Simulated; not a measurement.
Task: The mean radii <r> (bohr) of the occupied orbitals of an atom or ion are listed with their occupations. All-electron calculation, Dirac Kohn-Sham, BLYP, spin-unpolarised, spherical densities, finite nucleus; Fermi nuclear charge, rms radius of each element as measured or else 0.836 A^(1/3) + 0.57 fm. Program: a radial shooting solver on a logarithmic mesh with Libxc functionals.

| orbital | occ. | <r> |
|---|---|---|
| 1s1/2 | 2 | 0.01366 |
| 2s1/2 | 2 | 0.05655 |
| 2p1/2 | 2 | 0.04576 |
| 2p3/2 | 4 | 0.05599 |
| 3s1/2 | 2 | 0.1472 |
| 3p1/2 | 2 | 0.1382 |
| 3p3/2 | 4 | 0.1566 |
| 3d3/2 | 4 | 0.1351 |
| 3d5/2 | 6 | 0.1405 |
| 4s1/2 | 2 | 0.3201 |
| 4p1/2 | 2 | 0.3183 |
| 4p3/2 | 4 | 0.3549 |
| 4d3/2 | 4 | 0.3517 |
| 4d5/2 | 6 | 0.3626 |
| 4f5/2 | 6 | 0.3521 |
| 4f7/2 | 8 | 0.3575 |
| 5s1/2 | 2 | 0.6683 |
| 5p1/2 | 2 | 0.6953 |
| 5p3/2 | 4 | 0.7749 |
| 5d3/2 | 4 | 0.8704 |
| 5d5/2 | 6 | 0.8990 |
| 6s1/2 | 2 | 1.476 |
| 6p1/2 | 1 | 1.642 |
| 6p3/2 | 4 | 1.861 |
| 5f5/2 | 4 | 1.433 |

Name the element and its charge.

Result: Z = 92, uranium, charge +3: U3+ in [Hg] 5f(5/2: 4, 7/2: 0) 6p(1/2: 1, 3/2: 4). The 1s radius gives Z: for a bare nucleus <r> = (2 gamma + 1)/(2Z) with gamma = sqrt(1 - (Z/c)^2), 0.01349 bohr for Z = 92, and screening makes it slightly larger (0.01366 here). The occupations add up to 89, and the charge is Z minus that.

Run time: the run behind this took 0.26 s of wall time on one thread (processor not recorded).
